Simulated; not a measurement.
Geometry (Å), basis cc-pVTZ:
```xyz
2

B      0.00000     0.00000    -0.20073
H      0.00000     0.00000     1.00364
```

Output of a run of the program:

```
WARN dft: RAYON_NUM_THREADS=1 ignored (pool sized by the plan → 1); use --threads N
Functional definition: HF
integrals: 0.00 GiB planned
93 factors; integrals over basis functions are off by at most 1.0e0 eV
111 factors; integrals over basis functions are off by at most 7.5e-1 eV
mean field: 0.05 GiB planned
mean field evaluation 1: about -674.7143 eV, gradient 6.7e0 eV
mean field evaluation 2: about -675.2553 eV, gradient 2.8e0 eV
mean field evaluation 4: about -675.4086 eV, gradient 3.9e-1 eV
mean field evaluation 8: about -675.4128 eV, gradient 1.4e-6 eV
mean field -675.41282593 eV, -24.8209635416 hartree, gradient 1.4e-6 eV, S^2 0.754806; 0 other end points of the search recorded, 0 dependent functions left out
1 core orbitals not correlated
reference -675.41282593 eV, -24.8209635416 hartree; 2, 1 occupied and 41, 42 virtual orbitals, 111 factors
second order -1.03677642 eV of doubles, -0.00000000 eV of singles
Total energy: -676.44960235 eV, -24.8590643724 hartree
```

Write an input that produces this run.

This is not unique; one that fits is 
```yaml
crystal:
  periodic: [false, false, false]
  atoms:
    - {symbol: B, position_ang: [-0.00000000, -0.00000000, -0.20072794]}
    - {symbol: H, position_ang: [0.00000000, 0.00000000, 1.00363971]}
basis:
  gaussian:
    orbitals: cc-pVTZ
    fitting: {mean_field: def2-universal-jkfit, correlation: cc-pVTZ-RIFIT.json}
total_charge: 1
magnetization: {spin_polarized: true, initial_magnetization: 1}
correlation: {method: mp2, electrons: outside_noble_gas}
``` A basis named .json is the Basis Set Exchange file of that set.

Keys are those of the program.
